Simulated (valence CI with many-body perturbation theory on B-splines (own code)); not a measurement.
Mt⁷⁶⁺: electric-dipole lines

Computed by valence CI with perturbative core correlation (CI+MBPT): five valence electrons over a frozen Dirac-Fock core [Ar] 3d10, radial functions for each j: 9 s, 9 p, 8 d, 6 f, 3 g, 1 h, with the one-electron correlation potential Σ1 (screened to all orders), the two-electron term Σ2, the three-electron term Σ3, Breit, model QED; selected single and double excitations, second order for the rest (own B-spline code, finite nucleus).

No measured spectrum was set against this ion. As an estimate, large intervals hold to a few tenths of a per cent, small ones and those within an open d or f shell to about a per cent. Among the levels kept, up to 600 cm⁻¹ of a level comes from second order outside the variational space, and about a tenth of that is noise between levels of different J, which matters for small intervals.

Lines 1 to 50 of 239 in falling wavelength, among levels below 116.84 Ry, chosen from the strongest by gf and those to the six lowest levels. Wavelengths and rates use the calculated energies. Electric multipoles are in the length gauge, E1 and E2 with the static RPA response of the core. Weak lines are less certain than strong ones. Lines between different terms over intervals too small for the method are left out, as are lines whose strength nearly cancels. The highest levels of a list are the least certain.

Levels are named by their leading jj configuration (3d3/2^4 stands for four electrons in 3d with j = 3/2), which in mixed levels can hold well under half, so a name can repeat and another be missing. Letters in brackets count levels of one name in rising energy.

| λ vac (nm) | Upper | Lower | A (s⁻¹) | S (a.u.) with core polarisation | S without |
| --- | --- | --- | --- | --- | --- |
| 7.573 | (4s 4p1/2^2 4p3/2 4d3/2) J=5/2 [a] | (4s^2 4p1/2 4p3/2 4d3/2) J=3/2 [b] | 1.02e+10 | 1.31e-02 | 1.37e-02 |
| 7.338 | (4s 4p1/2^2 4d3/2^2) J=5/2 | (4s^2 4p1/2 4d3/2^2) J=3/2 | 2.57e+10 | 3.01e-02 | 3.16e-02 |
| 6.971 | (4s 4p1/2^2 4p3/2 4d3/2) J=7/2 | (4s^2 4p1/2 4p3/2 4d3/2) J=5/2 [b] | 2.71e+10 | 3.62e-02 | 3.80e-02 |
| 6.597 | (4s 4p1/2^2 4p3/2 4d3/2) J=3/2 [b] | (4s^2 4p1/2 4p3/2 4d3/2) J=1/2 [b] | 1.06e+10 | 5.99e-03 | 6.29e-03 |
| 6.557 | (4s 4p1/2^2 4p3/2 4d3/2) J=3/2 [b] | (4s^2 4p1/2 4p3/2 4d3/2) J=3/2 [b] | 2.36e+10 | 1.32e-02 | 1.38e-02 |
| 6.492 | (4s 4p1/2^2 4p3/2 4d5/2) J=9/2 | (4s^2 4p1/2 4p3/2 4d5/2) J=9/2 | 2.94e+10 | 3.97e-02 | 4.17e-02 |
| 6.481 | (4s 4p1/2^2 4p3/2 4d5/2) J=7/2 [a] | (4s^2 4p1/2 4p3/2 4d5/2) J=7/2 [b] | 1.79e+10 | 1.93e-02 | 2.02e-02 |
| 6.386 | (4s 4p1/2^2 4p3/2 4d3/2) J=5/2 [a] | (4s^2 4p1/2 4p3/2 4d3/2) J=7/2 | 8.66e+09 | 6.68e-03 | 7.01e-03 |
| 6.366 | (4s 4p1/2^2 4p3/2 4d5/2) J=7/2 [a] | (4s^2 4p1/2 4p3/2 4d5/2) J=5/2 [b] | 2.49e+10 | 2.54e-02 | 2.67e-02 |
| 6.346 | (4s 4p1/2^2 4p3/2^2) J=5/2 | (4s^2 4p1/2 4p3/2^2) J=5/2 | 3.27e+10 | 2.48e-02 | 2.60e-02 |
| 6.299 | (4s 4p1/2^2 4p3/2 4d3/2) J=1/2 [b] | (4s^2 4p1/2 4p3/2 4d3/2) J=1/2 [b] | 3.25e+10 | 8.01e-03 | 8.40e-03 |
| 6.216 | (4s 4p1/2^2 4d3/2^2) J=3/2 | (4s^2 4p1/2 4d3/2^2) J=5/2 | 6.76e+10 | 3.21e-02 | 3.37e-02 |
| 6.172 | (4s 4p1/2^2 4p3/2 4d3/2) J=5/2 [b] | (4s^2 4p1/2 4p3/2 4d3/2) J=5/2 [b] | 2.48e+10 | 1.72e-02 | 1.81e-02 |
| 6.170 | (4s 4p1/2^2 4p3/2 4d5/2) J=9/2 | (4s^2 4p1/2 4p3/2 4d5/2) J=7/2 [a] | 5.26e+10 | 6.09e-02 | 6.40e-02 |
| 6.147 | (4s 4p1/2^2 4p3/2 4d3/2) J=5/2 [a] | (4s^2 4p1/2 4p3/2 4d3/2) J=3/2 [a] | 1.31e+10 | 9.02e-03 | 9.48e-03 |
| 6.143 | (4s 4p1/2^2 4p3/2 4d5/2) J=5/2 [a] | (4s^2 4p1/2 4p3/2 4d5/2) J=5/2 [a] | 4.12e+10 | 2.83e-02 | 2.97e-02 |
| 6.135 | (4s 4p1/2^2 4p3/2 4d5/2) J=7/2 [b] | (4s^2 4p1/2 4p3/2 4d5/2) J=7/2 [b] | 1.53e+10 | 1.40e-02 | 1.47e-02 |
| 6.121 | (4s 4p1/2^2 4p3/2 4d3/2) J=3/2 [a] | (4s^2 4p1/2 4p3/2 4d3/2) J=3/2 [a] | 3.17e+10 | 1.44e-02 | 1.51e-02 |
| 6.099 | (4s 4p1/2^2 4p3/2 4d3/2) J=1/2 [a] | (4s^2 4p1/2 4p3/2 4d3/2) J=1/2 [a] | 4.91e+10 | 1.10e-02 | 1.15e-02 |
| 6.090 | (4s 4p1/2^2 4p3/2 4d3/2) J=5/2 [a] | (4s^2 4p1/2 4p3/2 4d3/2) J=5/2 [a] | 4.16e+10 | 2.78e-02 | 2.92e-02 |
| 6.083 | (4s 4p1/2^2 4p3/2 4d3/2) J=7/2 | (4s^2 4p1/2 4p3/2 4d3/2) J=7/2 | 4.34e+10 | 3.86e-02 | 4.05e-02 |
| 6.066 | (4s 4p1/2^2 4p3/2^2) J=5/2 | (4s^2 4p1/2 4p3/2^2) J=3/2 | 4.75e+10 | 3.14e-02 | 3.29e-02 |
| 6.065 | (4s 4p1/2^2 4p3/2 4d3/2) J=3/2 [a] | (4s^2 4p1/2 4p3/2 4d3/2) J=5/2 [a] | 3.52e+10 | 1.55e-02 | 1.63e-02 |
| 6.044 | (4s 4p1/2^2 4p3/2 4d5/2) J=5/2 [a] | (4s^2 4p1/2 4p3/2 4d5/2) J=3/2 [a] | 5.24e+10 | 3.42e-02 | 3.59e-02 |
| 6.032 | (4s 4p1/2^2 4p3/2 4d5/2) J=7/2 [b] | (4s^2 4p1/2 4p3/2 4d5/2) J=5/2 [b] | 2.50e+10 | 2.17e-02 | 2.28e-02 |
| 5.971 | (4s 4p1/2^2 4p3/2 4d5/2) J=1/2 | (4s^2 4p1/2 4p3/2 4d5/2) J=3/2 [b] | 8.90e+10 | 1.87e-02 | 1.96e-02 |
| 5.928 | (4s 4p1/2^2 4d3/2^2) J=5/2 | (4s^2 4p1/2 4d3/2^2) J=5/2 | 6.10e+10 | 3.76e-02 | 3.94e-02 |
| 5.925 | (4s 4p1/2^2 4p3/2 4d5/2) J=3/2 [b] | (4s^2 4p1/2 4p3/2 4d5/2) J=1/2 | 4.53e+10 | 1.86e-02 | 1.95e-02 |
| 5.897 | (4s 4p1/2^2 4p3/2^2) J=1/2 | (4s^2 4p1/2 4p3/2^2) J=1/2 | 1.06e+11 | 2.15e-02 | 2.26e-02 |
| 5.873 | (4s 4p1/2^2 4p3/2 4d5/2) J=3/2 [b] | (4s^2 4p1/2 4p3/2 4d5/2) J=3/2 [b] | 6.14e+10 | 2.46e-02 | 2.58e-02 |
| 5.831 | (4s 4p1/2^2 4p3/2 4d5/2) J=3/2 [a] | (4s^2 4p1/2 4p3/2 4d5/2) J=5/2 [a] | 7.95e+10 | 3.11e-02 | 3.27e-02 |
| 5.814 | (4s 4p1/2^2 4p3/2 4d3/2) J=7/2 | (4s^2 4p1/2 4p3/2 4d3/2) J=5/2 [a] | 9.42e+09 | 7.31e-03 | 7.67e-03 |
| 5.746 | (4s 4p1/2^2 4p3/2 4d5/2) J=7/2 [a] | (4s^2 4p1/2 4p3/2 4d5/2) J=9/2 | 3.66e+10 | 2.74e-02 | 2.88e-02 |
| 5.741 | (4s 4p1/2^2 4p3/2 4d5/2) J=3/2 [a] | (4s^2 4p1/2 4p3/2 4d5/2) J=3/2 [a] | 2.16e+10 | 8.09e-03 | 8.49e-03 |
| 5.640 | (4s 4p1/2^2 4p3/2 4d5/2) J=5/2 [b] | (4s^2 4p1/2 4p3/2 4d5/2) J=7/2 [b] | 1.06e+11 | 5.65e-02 | 5.93e-02 |
| 5.552 | (4s 4p1/2^2 4p3/2 4d5/2) J=5/2 [b] | (4s^2 4p1/2 4p3/2 4d5/2) J=5/2 [b] | 3.78e+10 | 1.92e-02 | 2.01e-02 |
| 5.551 | (4s 4p1/2^2 4p3/2^2) J=3/2 | (4s^2 4p1/2 4p3/2^2) J=5/2 | 1.20e+11 | 4.04e-02 | 4.23e-02 |
| 5.492 | (4s 4p1/2^2 4p3/2 4d5/2) J=7/2 [a] | (4s^2 4p1/2 4p3/2 4d5/2) J=7/2 [a] | 1.72e+10 | 1.13e-02 | 1.18e-02 |
| 5.473 | (4s 4p1/2^2 4p3/2 4d5/2) J=7/2 [b] | (4s^2 4p1/2 4p3/2 4d5/2) J=9/2 | 7.60e+10 | 4.92e-02 | 5.15e-02 |
| 5.465 | (4s 4p1/2^2 4p3/2 4d3/2) J=5/2 [b] | (4s^2 4p1/2 4p3/2 4d3/2) J=7/2 | 1.15e+11 | 5.55e-02 | 5.82e-02 |
| 5.461 | (4s 4p1/2^2 4p3/2 4d3/2) J=3/2 [b] | (4s^2 4p1/2 4p3/2 4d3/2) J=1/2 [a] | 2.02e+10 | 6.50e-03 | 6.81e-03 |
| 5.415 | (4s 4p1/2^2 4p3/2 4d3/2) J=3/2 [b] | (4s^2 4p1/2 4p3/2 4d3/2) J=5/2 [a] | 6.36e+10 | 1.99e-02 | 2.09e-02 |
| 5.371 | (4s 4p1/2^2 4p3/2^2) J=1/2 | (4s^2 4p1/2 4p3/2^2) J=3/2 | 7.62e+08 | 1.16e-04 | 1.21e-04 |
| 5.335 | (4s 4p1/2^2 4p3/2^2) J=3/2 | (4s^2 4p1/2 4p3/2^2) J=3/2 | 4.09e+10 | 1.23e-02 | 1.29e-02 |
| 5.298 | (4s 4p1/2^2 4p3/2 4d5/2) J=3/2 [b] | (4s^2 4p1/2 4p3/2 4d5/2) J=5/2 [a] | 2.33e+10 | 6.85e-03 | 7.18e-03 |
| 5.289 | (4s 4p1/2^2 4p3/2 4d3/2) J=5/2 [b] | (4s^2 4p1/2 4p3/2 4d3/2) J=3/2 [a] | 1.07e+10 | 4.70e-03 | 4.91e-03 |
| 5.254 | (4s 4p1/2^2 4p3/2 4d3/2) J=1/2 [b] | (4s^2 4p1/2 4p3/2 4d3/2) J=3/2 [a] | 9.32e+10 | 1.33e-02 | 1.40e-02 |
| 5.242 | (4s 4p1/2^2 4p3/2 4d5/2) J=7/2 [b] | (4s^2 4p1/2 4p3/2 4d5/2) J=7/2 [a] | 3.60e+10 | 2.05e-02 | 2.14e-02 |
| 5.031 | (4s 4p1/2^2 4p3/2^2) J=5/2 | (4s^2 4p1/2^2 4f5/2) J=5/2 | 6.68e+08 | 2.52e-04 | 2.65e-04 |
| 4.861 | (4s 4p1/2^2 4d3/2^2) J=3/2 | (4s 4p1/2^2 4p3/2 4d3/2) J=1/2 [b] | 2.25e+10 | 5.11e-03 | 5.31e-03 |

Cost: the run behind this took 6.3 min of wall time on one thread of Intel Xeon Platinum 8375C (Ice Lake). The host was shared, so the time is rough.
